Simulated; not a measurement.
System: Si2H, net charge -1, singlet state. It need not be the lowest isomer of its formula. Whether it binds its extra electron was not tested at this geometry. SMILES: [Si-]#[SiH]
Coordinates optimised at B3LYP-D3(BJ)/def2-TZVP:
```xyz
3

Si     0.0000     0.0000    -1.1290
Si     0.0000     0.0000     0.9534
H      0.0000     0.0000     2.4583
```
Charge -1, spin multiplicity 1.

Parts of the frozen-core correlation energy in cc-pV(D+d)Z (hartree). Frozen orbitals: 10; correlated occupied orbitals by spin: 5 and 5; virtual: 36 and 36. Spin-orbit coupling is left out. Non-relativistic. The restricted reference is unstable.

```json
[
 {"term": "reference (HF)", "value": "-578.35500"},
 {"term": "MP2 opposite-spin", "value": "(withheld)"},
 {"term": "MP2 same-spin", "value": "-0.04646"},
 {"term": "CCSD correlation", "value": "(withheld)"},
 {"term": "(T)", "value": "(withheld)"},
 {"term": "CCSDT minus CCSD(T)", "value": "-0.00103"},
 {"term": "T1 diagnostic", "value": "0.022"},
 {"term": "largest doubles amplitude", "value": "0.129"}
]
```

Q: Complete the blanks.

A: 
- MP2 opposite-spin, value: -0.15366
- CCSD correlation, value: -0.22485
- (T), value: -0.01470
